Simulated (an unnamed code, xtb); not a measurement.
One start relaxed at several levels (xtb for GFN2-xTB, else the unnamed code in def2-TZVP; the unnamed code runs restricted): TiH(OH)3, start shape: square pyramidal with the centre at the apex.

```xyz
8

Ti     0.1944     0.8602     0.4937
H     -0.1390     1.5887    -1.1941
O     -1.9968     0.5934     0.3743
H     -2.2966    -0.0420    -0.2945
O      0.0114    -1.2257     1.2024
H     -0.2883    -1.8611     0.5336
O      1.8082    -0.0970    -0.6752
H      2.7065     0.1834    -0.4399
```
Charge 0, spin multiplicity 1.

Bonds are judged by distance (1.2 times the sum of covalent radii, 1.32 for bridging hydrogen, 1.5 where pieces are held stiffly; atoms across a flat four-ring of two O, N, S or halogen bridges, and doubly bridged s-block atoms, are not joined).

```tsv
level	first stationary point	lowering from it (kcal/mol)	final structure	point group	O–Ti bonds (Å)	O–H bonds (Å)	Ti–H bonds (Å)	lowest mode (cm⁻¹)	rough cost (core-s, shared machine)
GFN2-xTB	minimum	0.0	same bonds, tetrahedral	C3	1.720	0.960	1.598	108	-
PBE	minimum	0.0	same bonds, four-coordinate with largest angles of 118° and 115°	C1	1.789 to 1.812	0.966 to 0.970	1.712	147	300
PBE0	minimum	0.0	?	C1	?	?	?	?	500
```

Question: Estimate the withheld PBE0 entries.

Answer: 
- PBE0, final structure: same bonds, four-coordinate with largest angles of 117° and 115°
- PBE0, O–Ti bonds (Å): 1.768 to 1.792
- PBE0, O–H bonds (Å): 0.954 to 0.958
- PBE0, Ti–H bonds (Å): 1.691
- PBE0, lowest mode (cm⁻¹): 125

PBE: Another start of this set ends 1.27 kcal/mol lower at this level (four-coordinate with largest angles of 114° and 114°; that end against this one: sorted bond angles differing by up to 18°; H–O–Ti–O torsions 9/144° against 16/24/32/154/159/168°; C3).
PBE0: Another start of this set ends 1.11 kcal/mol lower at this level (four-coordinate with largest angles of 114° and 114°; that end against this one: sorted bond angles differing by up to 22°; H–O–Ti–O torsions 10/145° against 17/25/28/154/159/163°; C3).
